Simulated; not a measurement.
Results of a calculation; reference values are marked as such.
All-electron atom: Th3+ in [Rn] 5f0.5 7s0.5 (fractional occupations, a model configuration).

Code: a radial shooting solver on a logarithmic mesh with Libxc functionals. Model: scalar-relativistic Kohn-Sham, r2SCAN, spin-unpolarised, spherical densities, finite nucleus; meta-GGA in the generalised Kohn-Sham scheme; Fermi nuclear charge, rms radius 5.7848 fm.

Energy parts (eV):
part                       energy
total                  -719340.16
kinetic                 837624.77
electron-nucleus      -1811407.25
Hartree                 266775.55
exchange-correlation    -12333.24

Orbitals (lengths in bohr, moments of r in powers of bohr; r(90%) holds 90 % of the orbital's charge):
| orbital | occ. | eigenvalue (eV) | <r^4> | <r> | r(90%) |
|---|---|---|---|---|---|
| 1s | 2 | -110058.0 | 2.204e-07 | 0.01410 | 0.0261 |
| 2s | 2 | -20462.31 | 0.00003049 | 0.05922 | 0.0924 |
| 2p | 6 | -17135.25 | 0.00002718 | 0.05487 | 0.0897 |
| 3s | 2 | -5158.801 | 0.001075 | 0.1526 | 0.224 |
| 3p | 6 | -4226.262 | 0.001264 | 0.1564 | 0.234 |
| 3d | 10 | -3385.451 | 0.0009765 | 0.1423 | 0.220 |
| 4s | 2 | -1321.321 | 0.02202 | 0.3317 | 0.474 |
| 4p | 6 | -1015.246 | 0.03026 | 0.3561 | 0.514 |
| 4d | 10 | -695.4300 | 0.03857 | 0.3705 | 0.548 |
| 4f | 14 | -353.5850 | 0.04697 | 0.3704 | 0.576 |
| 5s | 2 | -308.3849 | 0.4195 | 0.6994 | 0.987 |
| 5p | 6 | -215.3102 | 0.6881 | 0.7859 | 1.12 |
| 5d | 10 | -113.7190 | 1.476 | 0.9304 | 1.36 |
| 5f | 0.5 | -24.5471 | 15.64 | 1.526 | 2.44 |
| 6s | 2 | -68.4643 | 9.962 | 1.542 | 2.18 |
| 6p | 6 | -45.4152 | 21.02 | 1.848 | 2.64 |
| 7s | 0.5 | -21.1023 | 233.3 | 3.417 | 4.81 |

The highest occupied level is 7s at -21.102 eV. The density falls to 0.001 e/bohr^3 at r = 4.02 bohr.

Run time: the calculation behind this needed 0.2 s on one thread (processor not recorded).
